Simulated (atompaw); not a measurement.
**PBE PAW (atompaw) dataset for nitrogen (N), scalar-relativistic all-electron reference.**

| Quantity | Value |
| --- | --- |
| Element | nitrogen |
| Generator | atompaw 4.2.0.5 |
| Type | PAW |
| Functional | PBE |
| Relativity | scalar-relativistic |
| Frozen core | [He] |
| Valence charge | 5 |
| Reference configuration | 2s1.5 2p3.5 |
| Partial waves | 2s (bound); 2s channel at -1.05 Ry; 2p (bound); 2p channel at -0.05 Ry; 3d channel at -0.15 Ry; 3d channel at 0.25 Ry |
| Local potential | bessel scheme, radius 1.40 bohr |
| Core correction | smooth core density matched at 1.50 bohr |
| Augmentation charge | besselshape compensation charge, radius 1.35 bohr; PAW radius 1.55 bohr; waves and projectors: bloechl |

All-electron outer shells of the reference configuration (PBE, scalar-relativistic, ld1.x):

| shell | level (eV) | outermost node (bohr) | outermost maximum (bohr) |
| --- | --- | --- | --- |
| 1s | -385.14 | – | 0.15 |
| 2s | -18.81 | 0.32 | 1.02 |
| 2p | -7.30 | – | 0.97 |

(1) Does the generator finish with these settings?

Answers

(1) No. atompaw 4.2.0.5 stopped with "atompaw: The overlap operator has at least one negative eigenvalue!": the overlap operator built from these waves and projectors is not positive definite.

Time and hardware: the atompaw run behind this lasted 1.6 s of wall time on one thread (processor not recorded).
